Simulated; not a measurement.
Consider the hydrogenolysis of a Ga–C bond: `C[CH2][Ga]([F])[F]` + H₂ → `[F][GaH][F]` + `CC`.

Calculated with an electronic-structure code (gas phase, PBE0-D4/def2-TZVP geometries, no zero-point term in ΔE). CCSD(T)/CBS adds triple-zeta CCSD(T) − MP2 to the extrapolated MP2 energy (def2 sets, frozen cores). This one scheme is used for every species. DFT in def2-TZVPP. B3LYP here is the variant with VWN-RPA as its local correlation; programs differ in this. HSE06 is defined as in plane-wave codes. For Ga outer-core shells are correlated without core-valence functions, which leaves a few kJ/mol of doubt a bond. Scalar relativity is left out up to krypton. Each species was taken in one conformer, which may not be the lowest.

**Question.** Is it downhill or uphill in electronic energy at CCSD(T)/CBS, and by how much? (Best estimate.)

**Answer.** The calculation gave: Downhill: ΔE = -22.0 kJ/mol.

**Question.** What do these levels give: LDA (SPW92), r2SCAN-D4, B97M-V, B3LYP-D4, HSE06-D4, r2SCAN, PBE0, B3LYP, r2SCANh, CAM-B3LYP, SCS-MP2/def2-QZVPP, CCSD/CBS(def2)? (Best estimate.)

**Answer.** Computed: LDA (SPW92) -25.9, r2SCAN-D4 -27.2, B97M-V -42.8, B3LYP-D4 -28.7, HSE06-D4 -29.0, r2SCAN -28.7, PBE0 -33.9, B3LYP -37.7, r2SCANh -30.3, CAM-B3LYP -39.0, SCS-MP2/def2-QZVPP -26.8, CCSD/CBS(def2) -26.9 kJ/mol.

Largest T1 diagnostic among the species: 0.015.

From BLYP to BHLYP (50 % exact exchange), in def2-TZVPP and without D4, ΔE moves by −8.7 kJ/mol. In def2-TZVPP, CCSD(T) changes the Hartree–Fock value by +28.7 kJ/mol (the triples alone add +4.9 kJ/mol) and MP2 changes it by +34.5 kJ/mol.

Wall-clock times of runs on species here (2 to 10 atoms): PBE0-D4/def2-TZVPP single point (4 runs), 0.05 to 3.1 s each; B97M-V/def2-TZVPP single point (4 runs), 0.15 to 11 s each; CCSD(T)/def2-TZVPP single point (4 runs), 0.1 s to 3.9 min each; CCSD(T)/def2-QZVPP single point (3 runs), 0.15 s to 4.8 min each. They ran on 2 to 4 threads of Arm Neoverse V1 or Arm Neoverse V2 (where recorded). Some hosts were shared, and the program was a development build.
